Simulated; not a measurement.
Kinetic energies: the exact non-interacting value of the Kohn-Sham orbitals and orbital-free approximations, in hartree. Species: Se4+ [Ar] 3d10 4s2; Ge2+ [Ar] 3d10 4s2; Rb4+ [Ar] 3d10 4s2 4p3; Eu+ [Xe] 4f7 6s1. All-electron calculation, non-relativistic Kohn-Sham, r2SCAN, spin-polarised, spherical densities, point nucleus; meta-GGA in the generalised Kohn-Sham scheme. Program: a radial shooting solver on a logarithmic mesh with Libxc functionals. Every spin shell is full or empty, so the densities are truly spherical. Functionals are evaluated on that one density, not self-consistently.

| functional | Se4+ | Ge2+ | Rb4+ | Eu+ |
|---|---|---|---|---|
| exact | 2396.30 | 2074.77 | 2934.14 | 10423.7 |
| Thomas-Fermi | 2252.2 | 1947.0 | 2763.5 | 9901.8 |
| von Weizsacker | 1136.6 | 1002.8 | 1351.9 | 4014.5 |
| TF + vW | 3388.7 | 2949.8 | 4115.4 | 13916 |
| revAPBEK | 2404.0 | 2080.8 | 2944.3 | 10444 |
| Perdew 92 | 2378.7 | 2058.7 | 2914.0 | 10349 |
| Pearson | 2369.3 | 2050.2 | 2903.6 | 10328 |
| DePristo-Kress | 2394.1 | 2072.3 | 2932.4 | 10404 |
| Ernzerhof | 2387.1 | 2066.1 | 2923.7 | 10373 |

Cost: 4 timed runs behind this took 0.26 to 0.4 s of wall time each, on one thread (processor not recorded).
